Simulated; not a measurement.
In+, configuration [Kr] 4d10 5s2. Method: scalar-relativistic Kohn-Sham, exchange-only r2SCAN, spin-polarised, spherical densities, finite nucleus; meta-GGA in the generalised Kohn-Sham scheme; Fermi nuclear charge, rms radius 4.6156 fm; computed with a radial shooting solver on a logarithmic mesh with Libxc functionals.

Normalised radial functions P(r) = r R(r), r in bohr:

```
   r/bohr * 4d, o 5s, + 5p (the largest magnitude, 0.994, reaches the edge; | marks zero, & curves that meet)
 0.004389                             &o
 0.005069                             & o
 0.005901                             & o
 0.006815                             & o
 0.007871                             & o
  0.00909                             & o
  0.01058                             & o
  0.01222                             & o
  0.01411                             *+o
   0.0163                             *+o
  0.01882                             *+o
  0.02192                             *+o
  0.02531                             *+o
  0.02923                             |&+
  0.03376                             o*+
   0.0393                             o*+
  0.04539                            o| *+
  0.05241                           o | *+
  0.06053                          o  |  &
  0.06991                          o  |  +*
  0.08138                         o   |  + *
  0.09399                         o   | +    *
   0.1085                          o  |+      *
   0.1254                           o +         *
   0.1459                            +o           *
   0.1685                           + | o          *
   0.1946                          +  |   o         *
   0.2248                         +   |    o        *
   0.2596                        +    |     o     *
   0.3022                         +   |    o    *
    0.349                           + |  o *
   0.4031                             &
   0.4655                       * o   | +
    0.542                *     o      |    +
   0.6259          *         o        |      +
   0.7228     *              o        |      +
   0.8348   *                   o     |     +
   0.9641  *                        o |   +
    1.122    *                        +  o
    1.296      *                  +   |        o
    1.497          *          +       |             o
    1.729              *  +           |                o
    2.013              +   *          |                  o
    2.324            +        *       |                  o
    2.684            +           *    |                o
      3.1             +            *  |              o
     3.58               +           * |          o
    4.168                  +         *|       o
    4.814                     +       *    o
    5.559                        +    *  o
     6.42                          +  *o
    7.474                            +*o
    8.632                            +&
    9.968                             &
```

4d: eigenvalue -25.618 eV, 1 radial node at r = 0.402 bohr, <r> = 1.18 bohr, 90 % of the charge inside 1.85 bohr. 5s: eigenvalue -14.122 eV, 4 radial nodes at r = 0.0372, 0.148, 0.400, 1.02 bohr, <r> = 2.53 bohr, 90 % of the charge inside 3.73 bohr. 5p (empty): eigenvalue -7.238 eV, 3 radial nodes at r = 0.132, 0.406, 1.14 bohr, <r> = 3.06 bohr, 90 % of the charge inside 4.51 bohr.

Time and hardware: the run behind this took 0.16 s of wall time on one thread (processor not recorded).
